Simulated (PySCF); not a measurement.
Al, charge +1, singlet.

The PySCF input:
```python
from pyscf import gto, scf, cc

mol = gto.Mole()
mol.atom = '''
    Al    0.000000    0.000000    0.000000
'''
mol.basis = 'def2-tzvp'
mol.charge = 1
mol.spin = 0
mol.verbose = 4
mol.build()

mf = scf.RHF(mol)
mf.kernel()

mycc = cc.CCSD(mf)
mycc.direct = True
mycc.kernel()
et = mycc.ccsd_t()
print('E(CCSD(T)) = %.10f' % (mycc.e_tot + et))
```

Q: Give the number of basis functions at the level CCSD(T)/def2-TZVP (PySCF).

A: 37

Q: Estimate the total energy that CCSD(T)/def2-TZVP returns for this input.

A: -241.8267 Eh

Q: Predict the T1 diagnostic from CCSD(T)/def2-TZVP.

A: 0.005

Q: What SCF-reference HOMO-LUMO gap does CCSD(T)/def2-TZVP give?

A: 12.45 eV

Q: Predict the SCF-reference HOMO energy from CCSD(T)/def2-TZVP.

A: -17.75 eV
